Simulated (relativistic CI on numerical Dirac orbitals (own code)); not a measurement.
**Level scheme of Pa⁸⁸⁺**

Calculated at this level of theory: Dirac-Coulomb-Breit CI, KLI orbitals optimised for each configuration, model QED, unscaled Slater integrals (own radial code, finite nucleus).

Configurations in the expansion (outside the closed core 1s2): 2s, 2p, 3s, 3p, 3d, 4s, 4p, 4d, 4f, 5s, 5p, 5d, 5f, 5g, 6s, 6p, 6d. Levels of other configurations are missing.

The lowest level is 2s ²S1/2, with 100 % of that term; Hund's rules for 2s give ²S with J = 1/2, in agreement.

```csv
No.,Configuration,Term,J,E (eV),%,Next component (%),jj configuration (%)
1,2s,²S,1/2,0.0,100,,2s (100)
2,2p,²P°,1/2,279.9,100,,2p1/2 (100)
3,2p,²P°,3/2,4244.7,100,,2p3/2 (100)
4,3s,²S,1/2,18279.1,100,,3s (100)
5,3p,²P°,1/2,18351.8,100,,3p1/2 (100)
6,3p,²P°,3/2,19537.1,100,,3p3/2 (100)
7,3d,²D,3/2,19548.2,100,,3d3/2 (100)
8,3d,²D,5/2,19851.5,100,,3d5/2 (100)
9,4s,²S,1/2,24470.5,100,,4s (100)
10,4p,²P°,1/2,24499.2,100,,4p1/2 (100)
11,4p,²P°,3/2,24993.7,100,,4p3/2 (100)
12,4d,²D,3/2,24998.6,100,,4d3/2 (100)
13,4f,²F°,5/2,25127.6,100,,4f5/2 (100)
14,4d,²D,5/2,25127.7,100,,4d5/2 (100)
15,4f,²F°,7/2,25189.0,100,,4f7/2 (100)
16,5s,²S,1/2,27257.3,100,,5s (100)
17,5p,²P°,1/2,27271.4,100,,5p1/2 (100)
18,5p,²P°,3/2,27521.6,100,,5p3/2 (100)
19,5d,²D,3/2,27524.2,100,,5d3/2 (100)
20,5f,²F°,5/2,27590.3,100,,5f5/2 (100)
21,5d,²D,5/2,27590.3,100,,5d5/2 (100)
22,5g,²G,7/2,27621.8,100,,5g7/2 (100)
23,5f,²F°,7/2,27621.9,100,,5f7/2 (100)
24,5g,²G,9/2,27640.4,100,,5g9/2 (100)
25,6s,²S,1/2,28739.9,100,,6s (100)
26,6p,²P°,1/2,28747.9,100,,6p1/2 (100)
27,6p,²P°,3/2,28891.2,100,,6p3/2 (100)
28,6d,²D,3/2,28892.7,100,,6d3/2 (100)
29,6d,²D,5/2,28931.0,100,,6d5/2 (100)
```

Energies count from the lowest computed level; ° marks odd parity. Filled j subshells are mostly left out of the jj labels.

The mean weight of the leading LS term, summed over parents, in these 29 levels is 100 %, and that of the leading jj configuration (from the same eigenvectors) 100 %.

At this charge energies of transitions that change n are usually good to better than 1 %, and those within a shell (Δn = 0) to a few per cent.

Run time: the calculation behind this took 1.1 s of wall time on one thread (processor not recorded).
